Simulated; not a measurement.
A set of 12 reactions (substitution), with CCSD(T)/CBS values in kJ/mol:

```json
{"reaction": "`[CH3][GeH2][C]1=CC1` + `CB(O)S` → `COB(C)S` + `[GeH3][C]1=CC1`", "ΔE": "79.1"}
{"reaction": "`Cc1ccccc1O` + `B1CN[SiH2]1` → `CN1CB[SiH2]1` + `Oc1ccccc1`", "ΔE": "34.6"}
{"reaction": "`Cc1ccc(C)[nH]1` + `C=C[Si](N)(O)Cl` → `C=C[Si](N)(Cl)OC` + `Cc1ccc[nH]1`", "ΔE": "65.4"}
{"reaction": "`NC(=O)[SiH3]` + H₂Se → `O=C([SiH3])[SeH]` + NH₃", "ΔE": "27.9"}
{"reaction": "`CC(C)(C)O[Si]O` + `[NH2][Sn]([Cl])([Cl])[Cl]` → `CC(C)(C)[NH][Sn]([Cl])([Cl])[Cl]` + `O[Si]O`", "ΔE": "-22.1"}
{"reaction": "`B[CH2][SnH]([Cl])[Cl]` + `B[NH][AlH2]` → `BC[N](B)[AlH2]` + `[Cl][SnH2][Cl]`", "ΔE": "110.8"}
{"reaction": "`C#CC(C)(C)C` + `N[SiH3]` → `C#CN[SiH3]` + `CC(C)C`", "ΔE": "41.2"}
{"reaction": "`C[CH](F)[InH2]` + CH₃OH → `COC(C)F` + `[InH3]`", "ΔE": "-19.9"}
{"reaction": "`NC(=O)CCl` + H₂Te → `ClC[TeH]` + `NC=O`", "ΔE": "29.2"}
{"reaction": "`C#C[Si](F)(F)Cl` + `[CH3][AlH][OH]` → `C#C[O][AlH][CH3]` + `F[SiH](F)Cl`", "ΔE": "120.1"}
{"reaction": "`CCCCF` + HCl → `FCCCCl` + CH₄", "ΔE": "8.8"}
{"reaction": "`C=C1C=C1OC` + `CNB(F)S` → `CN(C)B(F)S` + `C=C1C=C1O`", "ΔE": "-21.2"}
```

Computed with an electronic-structure code on PBE0-D4/def2-TZVP structures; ΔE is electronic, products minus reactants. CBS: MP2 limit from def2 TZ/QZ plus the TZ coupled-cluster correction, frozen cores. This one scheme is used for every species. DFT in def2-TZVPP. B3LYP here is the variant with VWN-RPA as its local correlation; programs differ in this. def2 core potentials past Kr. For Ge, In, Se, Sn, Te outer-core shells are correlated without core-valence functions, which leaves a few kJ/mol of doubt a bond. Scalar relativity is left out up to krypton. One conformer a species, not always the lowest.

Task: Give the mean, mean absolute and largest difference (level minus CCSD(T)/CBS, kJ/mol) for: PBE-D4, r2SCAN-D4, B3LYP-D4, ωB97X-V, B2PLYP, PBE, r2SCAN, PBE0, B3LYP, HF/def2-TZVPP, SCS-MP2/def2-TZVPP, CCSD/def2-TZVPP, HF/def2-QZVPP, CCSD/CBS(def2). (Estimate.)

Result: the program gave:
```tsv
level	mean	mean absolute	largest
PBE-D4	-5.0	7.3	-22.7
r2SCAN-D4	-2.5	7.2	-14.2
B3LYP-D4	-4.5	8.5	-17.4
ωB97X-V	-3.0	9.4	-17.2
B2PLYP	-1.8	6.2	12.7
PBE	-4.4	8.5	-24.3
r2SCAN	-2.4	7.6	-14.5
PBE0	-2.7	8.9	-21.9
B3LYP	-3.5	10.7	21.8
HF/def2-TZVPP	-1.8	15.3	29.3
SCS-MP2/def2-TZVPP	-0.2	1.5	-5.4
CCSD/def2-TZVPP	-0.1	4.4	-9.6
HF/def2-QZVPP	-1.9	15.3	28.8
CCSD/CBS(def2)	0.4	1.7	5.4
```

The largest T1 diagnostic in the set is 0.016, for `NC(=O)[SiH3]` (customary mark 0.02).

CCSD(T)/CBS is a level of theory with its own doubt, and the functionals carry their triple-zeta basis error, so these figures describe this set and don't rank the functionals.

Wall times of runs on species here (2 to 19 atoms): PBE-D4/def2-TZVPP single point (48 runs), 0.25 to 15 s each on 2 to 6 threads, plus one NVIDIA H100 GPU for 10 of the runs; r2SCAN-D4/def2-TZVPP single point (48 runs), 0.55 to 18 s each on 2 to 6 threads, plus one NVIDIA H100 GPU for 10 of the runs; MP2/def2-QZVPP single point (38 runs), 3.4 to 45 s each on 2 to 6 threads, plus one NVIDIA H100 GPU for 11 of the runs; PBE0-D4/def2-TZVP vibrational analysis (36 runs), 1.5 s to 8.9 min each on 2 to 4 threads, plus one NVIDIA H100 GPU for 4 of the runs. They ran on various AMD EPYC, Arm Neoverse and Intel Xeon processors (where recorded). Some hosts and some GPUs were shared, so the times are rough. The program was a development build.
